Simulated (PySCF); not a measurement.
C₂H₅ClMg, SMILES [Cl][Mg][CH2]C. Heavy atoms are numbered as in [Mg:1]([Cl:2])[CH2:3][CH3:4]. Hydrogens are named by the atom that carries them.

Geometry optimised at TPSSh-D3(BJ)/def2-SVP. Other conformers were not sampled.

Computed with PBE0/def2-TZVPD (PySCF).

Mulliken values depend strongly on the basis, most of all with diffuse functions as here. ESP charges are fitted to the potential on shells at 1.4 to 2.0 van der Waals radii. Atomic charges (e), one atom of each kind:

```csv
atom,IAO,ESP fit,Mulliken,meta-Löwdin
Mg1,1.43,0.70,0.73,1.34
Cl2,-0.83,-0.46,-0.52,-0.79
C3 (CH2),-0.83,-0.19,-0.74,-0.72
C4 (CH3),-0.41,-0.09,-0.57,-0.33
H on C3,0.13,-0.01,0.27,0.10
H on C4,0.13,0.01,0.19,0.10
```
